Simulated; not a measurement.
Reactions of `[SiH3][O][GeH2][SiH3]`.

Program: an electronic-structure code. Geometries: PBE0-D4/def2-TZVP. ΔE: electronic, gas phase. CCSD(T)/CBS adds triple-zeta CCSD(T) − MP2 to the extrapolated MP2 energy (def2 sets, frozen cores). For Ge outer-core shells are correlated without core-valence functions, which leaves a few kJ/mol of doubt a bond. Scalar relativity is left out up to krypton. One conformer a species, not always the lowest.

Order these by ΔE at CCSD(T)/CBS, lowest first. (An estimate is asked.)
A. `[SiH3][O][GeH2][SiH3]` + `[OH][GeH2][OH]` → `[OH][GeH2][O][SiH3]` + `[SiH3][O][GeH3]`
B. `[SiH3][O][GeH2][SiH3]` + `BNC` → `BN(C)[SiH3]` + `[SiH3][O][GeH3]`
C. `[SiH3][O][GeH2][SiH3]` + `N=CC[SiH3]` → `N=CC[SiH2][SiH3]` + `[SiH3][O][GeH3]`
D. `[SiH3][O][GeH2][SiH3]` + `CCB(O)S` → `CCB(S)O[SiH3]` + `[SiH3][O][GeH3]`
E. `[SiH3][O][GeH2][SiH3]` + CH₃NH₂ → `C[NH][GeH2][SiH3]` + silanol
F. `[SiH3][O][GeH2][SiH3]` + `O[Si]1(O)CO1` → `O[Si]1(O[SiH3])CO1` + `[OH][GeH2][SiH3]`

A (-89.6 kJ/mol), D (-71.2 kJ/mol), B (-20.6 kJ/mol), F (+1.0 kJ/mol), C (+13.3 kJ/mol), E (+37.3 kJ/mol).

Largest T1 diagnostic: 0.013, for `N=CC[SiH2][SiH3]`.

Wall-clock times of runs on species here: PBE0-D4/def2-TZVP vibrational analysis (10 runs), 22 s to 3.8 min each. They ran on 2 to 4 threads of Arm Neoverse V1 or Arm Neoverse V2 (where recorded). Some shared hosts; development build.
